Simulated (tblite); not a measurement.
Parent: `[CH2:1]=[CH:2][CH2:3][O:4][SiH2:5][C:6]#[N:7]` with C1–C2–C3–O4 -1°, C2–C3–O4–Si5 157°, C3–O4–Si5–C6 62°, C4H7NOSi.

Structures optimised with GFN2-xTB, isolated species. One conformer each, not checked by frequencies here.

| coordinate of the parent | value |
| --- | --- |
| C1=C2 | 1.319 Å |
| C2–C3 | 1.499 Å |
| C3–O4 | 1.397 Å |
| O4–Si5 | 1.610 Å |
| Si5–C6 | 1.877 Å |
| C6≡N7 | 1.146 Å |
| C1–C2–C3 | 124.6° |
| C2–C3–O4 | 111.8° |
| C3–O4–Si5 | 132.9° |
| O4–Si5–C6 | 111.3° |
| Si5–C6–N7 | 179.2° |

Task: In one relative the bonds that all share with the parent change as follows (parent's numbers): C1–C2 0.000, C2–C3 +0.010, C3–O4 -0.015, O4–Si5 +0.019, Si5–C6 -0.004, C6–N7 -0.001 Å. Which is it?
A. `[CH2:1]=[CH:2][C@H:3]([O:4][SiH2:5][C:6]#[N:7])[C:8]([CH3:9])=[O:10]` with C1–C2–C3–O4 -134°, C2–C3–O4–Si5 -104°, C3–O4–Si5–C6 -72°, C2–C3–C8–C9 -75°
B. `[CH2:1]=[CH:2][C@@H:3]([CH2:4][C:5]#[N:6])[O:7][SiH2:8][C:9]#[N:10]` with C1–C2–C3–C4 124°, C2–C3–C4–C5 -172°, C2–C3–O7–Si8 102°, C3–O7–Si8–C9 -57°

Result: A. The changes in all of them (Å):

```json
{"SMILES": "C=C[C@H](O[SiH2]C#N)C(C)=O", "C1–C2": "0.000", "C2–C3": "+0.010", "C3–O4": "-0.015", "O4–Si5": "+0.019", "Si5–C6": "-0.004", "C6–N7": "-0.001"}
{"SMILES": "C=C[C@@H](CC#N)O[SiH2]C#N", "C1–C2": "0.000", "C2–C3": "+0.003", "C3–O4": "+0.009", "O4–Si5": "+0.006", "Si5–C6": "0.000", "C6–N7": "0.000"}
```

Atoms are paired thus: C=C[C@H](O[SiH2]C#N)C(C)=O: C1 = C1, C2 = C2, C3 = C3, O4 = O4, Si5 = Si5, C6 = C6, N7 = N7; C=C[C@@H](CC#N)O[SiH2]C#N: C1 = C1, C2 = C2, C3 = C3, O4 = O7, Si5 = Si8, C6 = C9, N7 = N10.

All values are computed, not measured.

Run times: 3 timed runs behind this (GFN2-xTB geometry optimisation; inputs of 14 to 19 atoms) took 0.86 to 2.4 s of wall time each, on one thread of Arm Neoverse N1. The hosts were shared with other jobs.
